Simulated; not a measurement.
Values are calculated unless marked as measured or tabulated.
Am LIV, configuration [Kr] 4d6 (the NIST ground configuration).

Level of theory: scalar-relativistic Kohn-Sham, exchange-only LDA, spin-polarised, spherical densities, point nucleus; open shells are filled with parallel spins first (spin-orbit coupling, left out, can overturn this in heavy ions) (a radial shooting solver on a logarithmic mesh with Libxc functionals).

Energy parts (hartree):
part                   energy
total             -28307.2694
kinetic            34212.9125
electron-nucleus  -67771.8298
Hartree             5616.9636
exchange            -365.3157

Orbitals (lengths in bohr, moments of r in powers of bohr; r(max) is where P^2 peaks):
| orbital | occ. | eigenvalue (hartree) | r(max) |
|---|---|---|---|
| 1s up | 1 | -4716.144 | 0.007647 |
| 1s down | 1 | -4716.133 | 0.007647 |
| 2s up | 1 | -975.1042 | 0.04591 |
| 2s down | 1 | -974.8793 | 0.04590 |
| 2p up | 3 | -818.3315 | 0.03963 |
| 2p down | 3 | -818.1311 | 0.03962 |
| 3s up | 1 | -321.7561 | 0.1297 |
| 3s down | 1 | -321.5997 | 0.1297 |
| 3p up | 3 | -278.3174 | 0.1331 |
| 3p down | 3 | -278.1486 | 0.1331 |
| 3d up | 5 | -243.5297 | 0.1087 |
| 3d down | 5 | -243.3168 | 0.1087 |
| 4s up | 1 | -146.2206 | 0.2775 |
| 4s down | 1 | -145.7003 | 0.2774 |
| 4p up | 3 | -130.5118 | 0.2935 |
| 4p down | 3 | -130.0007 | 0.2935 |
| 4d up | 5 | -116.7498 | 0.2888 |
| 4d down | 1 | -116.2354 | 0.2888 |
| 5s up | 0 | -82.73806 | 0.5005 |
| 5s down | 0 | -82.46444 | 0.5012 |
| 5p up | 0 | -75.68292 | 0.5310 |
| 5p down | 0 | -75.43533 | 0.5320 |

The highest occupied level is 4d down at -3162.9 eV. For comparison, the ionisation energy in NIST's Atomic Spectra Database is 3178 eV (theoretical). In exact Kohn-Sham theory the highest level is minus the ionisation energy; the functional's error, spin-orbit coupling or QED terms that a run lacks, the filling of open shells and the uncertainty of a tabulated value can all part the two. Spin moment in Bohr magnetons: 4.

Time and hardware: the calculation behind this needed 0.22 s of wall time on one thread (processor not recorded).
